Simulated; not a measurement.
Exchange energies: the exact (Fock) value of the Kohn-Sham orbitals and density-functional approximations, as 100 (|E| - |E exact|)/|E exact|, negative where the magnitude is too small. Species: Rg [Rn] 5f14 6d10 7s1; Cu17+ [Ne] 3s2. Calculated with a radial shooting solver on a logarithmic mesh with Libxc functionals: non-relativistic Kohn-Sham, PBE, spin-polarised, spherical densities, point nucleus. Every spin shell is full or empty, so the densities are truly spherical. Functionals are evaluated on that one density, not self-consistently.

| functional | Rg | Cu17+ |
|---|---|---|
| exact (hartree) | -586.915 | -47.7535 |
| LDA | -3.29 | -7.80 |
| B88 | +0.02 | -0.02 |
| RPBE | -0.26 | -0.03 |
| PW86 | -0.52 | +0.40 |
| OPTX | +2.24 | +0.13 |
| EV93 | -0.61 | +1.10 |
| APBE | +0.15 | +0.53 |
| SCAN | -0.06 | +0.17 |
| r2SCAN | -0.27 | -0.14 |
| MS2 | -0.71 | -0.04 |
| Tao-Mo | -0.84 | -0.32 |
| TASK | -1.62 | -3.16 |

Timing: of two timed runs behind this, the shorter needed 0.11 s of wall time and the longer 0.4 s, on one thread (processor not recorded).
